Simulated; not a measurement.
Ar3+, configuration [Ne] 3s2 3p(up 1.5, down 1.5) (fractional occupations, a model configuration). All-electron calculation, scalar-relativistic Kohn-Sham, PBE, spin-polarised, spherical densities, finite nucleus; Fermi nuclear charge, rms radius 3.4274 fm. Program: a radial shooting solver on a logarithmic mesh with Libxc functionals.

X-ray form factor f0, the Fourier transform of the density (f0(0) = 15):

sin(theta)/lambda (1/angstrom),f0 (electrons)
0.05,14.781
0.1,14.167
0.15,13.269
0.2,12.231
0.25,11.183
0.3,10.218
0.4,8.690
0.5,7.645
0.6,6.879
0.8,5.600
1,4.427
1.25,3.233
1.5,2.420
2,1.613

Cost: the calculation behind this needed 0.11 s on one thread (processor not recorded).
